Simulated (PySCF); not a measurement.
C5H6O, SMILES C=C[C@H]1C=CO1. Atoms are numbered in the order given.

```xyz
12

C      1.9825     0.2640     0.7525
C      1.3754    -0.0548    -0.3898
C     -0.0691     0.2058    -0.6798
C     -1.0466    -0.9603    -0.6220
C     -1.6156    -0.3119     0.4018
O     -0.7903     0.7913     0.4492
H      1.4301     0.7539     1.5591
H      3.0425     0.0442     0.9097
H      1.9291    -0.5410    -1.2029
H     -0.1942     0.8594    -1.5608
H     -1.1930    -1.8862    -1.1720
H     -2.4517    -0.4171     1.0979
```

The structure is a stationary point at ωB97X-D3(BJ)/def2-SVP. The structure was generated by enumeration; whether it is a known compound was not checked. One conformer was computed; it need not be the lowest.

Computed with r2SCAN/def2-TZVP run with PySCF.

Atomic charges (e):

| atom | IAO | Mulliken | meta-Löwdin |
|---|---|---|---|
| C1 | -0.32 | -0.26 | -0.27 |
| C2 | -0.15 | -0.19 | -0.12 |
| C3 | 0.11 | … | 0.14 |
| C4 | -0.28 | -0.33 | -0.26 |
| C5 | 0.07 | 0.10 | 0.09 |
| O6 | -0.38 | -0.33 | -0.36 |
| H7 | 0.16 | 0.14 | 0.13 |
| H8 | 0.15 | 0.12 | 0.13 |
| H9 | 0.15 | … | 0.12 |
| H10 | 0.16 | … | 0.13 |
| H11 | 0.17 | … | 0.14 |
| H12 | 0.16 | … | 0.13 |

**Question.** Fill in the missing entries. (Estimate from the structure and the level; the computed values follow.)

**Answer.** 
- C3, Mulliken: 0.28
- H9, Mulliken: 0.11
- H10, Mulliken: 0.10
- H11, Mulliken: 0.13
- H12, Mulliken: 0.12

**Question.** Give the Mayer and Wiberg (Löwdin basis) orders of the bonds. (Estimate from the structure and the level; the computed values follow.)

**Answer.** 
| bond | Mayer | Wiberg |
|---|---|---|
| C1–C2 | 1.95 | 2.17 |
| C2–C3 | 0.97 | 1.20 |
| C3–C4 | 0.93 | 1.13 |
| C4–C5 | 1.84 | 1.98 |
| C3–O6 | 0.92 | 1.26 |
| C5–O6 | 1.03 | 1.53 |
| C1–H7 | 0.95 | 0.88 |
| C1–H8 | 0.96 | 0.89 |
| C2–H9 | 0.95 | 0.82 |
| C3–H10 | 0.93 | 0.81 |
| C4–H11 | 0.95 | 0.88 |
| C5–H12 | 0.95 | 0.89 |
